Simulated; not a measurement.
Species: the francium ion Fr5+. Configuration: [Hg] 6p(up 2, down 0).

Calculated with a radial shooting solver on a logarithmic mesh with Libxc functionals: scalar-relativistic Kohn-Sham, BLYP, spin-polarised, spherical densities, finite nucleus; Fermi nuclear charge, rms radius 5.6951 fm.

Energy parts (eV):
| part | energy |
|---|---|
| total | -659712.87 |
| kinetic | 758898.44 |
| electron-nucleus | -1652101.20 |
| Hartree | 245114.06 |
| exchange-correlation | -11624.15 |

Orbitals (lengths in bohr, moments of r in powers of bohr; <r^-3> diverges for s and p1/2):
\begin{tabular}{lrrrrr}
orbital & occ. & eigenvalue (eV) & <r> & <r^-3> & <r^4> \\ \hline
1s up & 1 & -101372.6 & 0.01480 & - & 2.624e-07 \\
1s down & 1 & -101372.5 & 0.01480 & - & 2.624e-07 \\
2s up & 1 & -18591.74 & 0.06222 & - & 0.00003690 \\
2s down & 1 & -18591.71 & 0.06222 & - & 0.00003690 \\
2p up & 3 & -15732.69 & 0.05718 & 37600 & 0.00003193 \\
2p down & 3 & -15732.63 & 0.05718 & 37600 & 0.00003193 \\
3s up & 1 & -4626.891 & 0.1605 & - & 0.001310 \\
3s down & 1 & -4626.847 & 0.1605 & - & 0.001310 \\
3p up & 3 & -3820.692 & 0.1635 & 8923 & 0.001506 \\
3p down & 3 & -3820.643 & 0.1635 & 8923 & 0.001506 \\
3d up & 5 & -3058.529 & 0.1484 & 1039 & 0.001157 \\
3d down & 5 & -3058.482 & 0.1484 & 1039 & 0.001157 \\
4s up & 1 & -1160.051 & 0.3502 & - & 0.02746 \\
4s down & 1 & -1159.977 & 0.3502 & - & 0.02746 \\
4p up & 3 & -896.0293 & 0.3751 & 2271 & 0.03737 \\
4p down & 3 & -895.9507 & 0.3751 & 2271 & 0.03736 \\
4d up & 5 & -609.3850 & 0.3913 & 237.8 & 0.04834 \\
4d down & 5 & -609.2981 & 0.3913 & 237.9 & 0.04832 \\
4f up & 7 & -298.2077 & 0.3970 & 51.13 & 0.06406 \\
4f down & 7 & -298.1135 & 0.3970 & 51.14 & 0.06401 \\
5s up & 1 & -275.1686 & 0.7491 & - & 0.5563 \\
5s down & 1 & -274.9638 & 0.7490 & - & 0.5557 \\
5p up & 3 & -196.9566 & 0.8458 & 488.0 & 0.9325 \\
5p down & 3 & -196.7452 & 0.8452 & 488.2 & 0.9274 \\
5d up & 5 & -110.6098 & 1.025 & 38.96 & 2.196 \\
5d down & 5 & -110.2227 & 1.020 & 39.25 & 2.146 \\
6s up & 1 & -78.3365 & 1.658 & - & 13.01 \\
6s down & 1 & -76.7766 & 1.652 & - & 12.94 \\
6p up & 2 & -59.0419 & 1.953 & 87.63 & 25.18 \\
6p down & 0 & -57.3290 & 1.961 & 87.62 & 25.97 \\
\end{tabular}

The highest occupied level is 6p up at -59.042 eV. Spin moment in Bohr magnetons: 2. The density falls to 0.001 e/bohr^3 at r = 3.37 bohr. The electron density at the nucleus is 4.461e+06 e/bohr^3 (large components only). The spin density at the nucleus is -16.52 e/bohr^3 (1s -1.88, 2s 0.61, 3s 0.67, 4s 0.37, 5s 0.91, 6s -17.21).

Cost: the calculation behind this took 0.32 s (wall time) on one thread (processor not recorded).
